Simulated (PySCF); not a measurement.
## Nuclear quadrupole coupling in `CCC(=O)NCC(F)(F)F`

Species: C5H8F3NO.
Cartesian coordinates in Å at the PBE0-D3(BJ)/def2-SVP level; atoms count from 1:
```xyz
18
C5H8F3NO angstrom
C     -2.9334    0.4196    0.3115
C     -1.7977   -0.2478   -0.4379
C     -0.5104   -0.2785    0.3628
O     -0.4622   -0.0666    1.5556
N      0.6037   -0.6071   -0.3652
C      1.9074   -0.5941    0.2194
C      2.7359    0.5671   -0.2839
F      3.9620    0.5389    0.2374
F      2.1842    1.7414    0.0124
F      2.8616    0.5120   -1.6201
H     -3.8659    0.3765   -0.2691
H     -3.0964   -0.0731    1.2798
H     -2.7035    1.4747    0.5194
H     -2.0524   -1.2952   -0.6800
H     -1.6093    0.2468   -1.4063
H      0.5284   -0.6963   -1.3701
H      1.7828   -0.4940    1.3069
H      2.4687   -1.5187    0.0087
```

Field gradients from the PBE0/pcSseg-1 density (PySCF, non-relativistic), principal values in atomic units, ordered |Vxx| ≤ |Vyy| ≤ |Vzz|:

| atom | Vxx | Vyy | Vzz |
| --- | --- | --- | --- |
| O4 | 0.7695 | 0.8282 | -1.5977 |
| N5 | 0.4515 | 0.6108 | -1.0623 |

Problem. Find the asymmetry η = (Vxx − Vyy)/Vzz and the couplings χ = eQV/h (234.96 MHz × Q in barn × V in au), with Q(17O) = −0.0256 b, Q(14N) = 0.02044 b.

Solution. 
```
atom     environment  nucleus     η  χzz (MHz)  χxx (MHz)  χyy (MHz)
  O4    amide oxygen      17O  0.04       9.61      -4.63      -4.98
  N5  amide nitrogen      14N  0.15      -5.10       2.17       2.93
```

The gradient is axial or nearly so (η below 0.05) at O4. 

Problem. What is Vzz at O4 in SI units (1 au = 9.71736 × 10²¹ V/m²)?

Solution. -1.5977 au = -15.526 × 10²¹ V/m².

Problem. And the gradient at the other heavy atoms, for which no coupling is worked out here?

Solution. 
| atom | environment | Vzz (au) | η |
| --- | --- | --- | --- |
| C1 | methyl carbon | 0.096 | 0.31 |
| C2 | sp3 carbon next to a carbonyl | 0.060 | 0.08 |
| C3 | amide carbonyl carbon | 0.431 | 0.60 |
| C6 | sp3 carbon bound to nitrogen | 0.250 | 0.82 |
| C7 | CF3 carbon | -0.469 | 0.04 |
| F8 | fluorine of a CF3 group | 2.872 | 0.04 |
| F9 | fluorine of a CF3 group | 2.892 | 0.05 |
| F10 | fluorine of a CF3 group | 2.845 | 0.04 |

Problem. What couplings would deuterons (Q(2H) = 0.00286 b) have in place of the hydrogens, at this geometry?

Solution. 
| atom | bonded to | bond length (Å) | Vzz (au) | η | χzz (kHz) |
| --- | --- | --- | --- | --- | --- |
| H11 | C1 | 1.099 | 0.2944 | 0.03 | 198 |
| H12 | C1 | 1.099 | 0.2922 | 0.04 | 196 |
| H13 | C1 | 1.100 | 0.2918 | 0.04 | 196 |
| H14 | C2 | 1.105 | 0.2815 | 0.03 | 189 |
| H15 | C2 | 1.104 | 0.2823 | 0.06 | 190 |
| H16 | N5 | 1.012 | 0.3957 | 0.21 | 266 |
| H17 | C6 | 1.099 | 0.2715 | 0.06 | 182 |
| H18 | C6 | 1.102 | 0.2774 | 0.06 | 186 |

Geometry: PBE0-D3(BJ)/def2-SVP, one conformer, isolated molecule. The small basis limits the accuracy of the gradients.

The PBE0/pcSseg-1 NMR shielding run behind this (18 atoms in its input) took 38 s of wall time on one thread (processor not recorded).
